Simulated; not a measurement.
Results at the PBE0-D4/def2-TZVP geometry: HOMO energy (PBE/def2-TZVPP) -6.77 eV; LUMO energy (ωB97M-V/def2-TZVPP) 0.90 eV; size of the dipole moment (ωB97M-V/def2-TZVPP) 1.38 D.

Each molecule was computed in one conformer, which needn't be the lowest.

Q: Which molecule gave them?
A. `O[SiH2][SiH](F)S`
B. `O[SiH](F)[SiH2]S`
C. `[SiH3][C@H]1C[C@@H]1Cl`
D. `C#CN[SiH3]`

A: A. The others give `O[SiH](F)[SiH2]S`: -6.36, 0.95, 1.01; `[SiH3][C@H]1C[C@@H]1Cl`: -6.51, 2.20, 1.31; `C#CN[SiH3]`: -5.35, 1.66, 1.35.

Wall time of a run on species here: PBE0-D4/def2-TZVP vibrational analysis, 92 s. It ran on 2 threads of AMD EPYC 7B13. Shared host; development build.
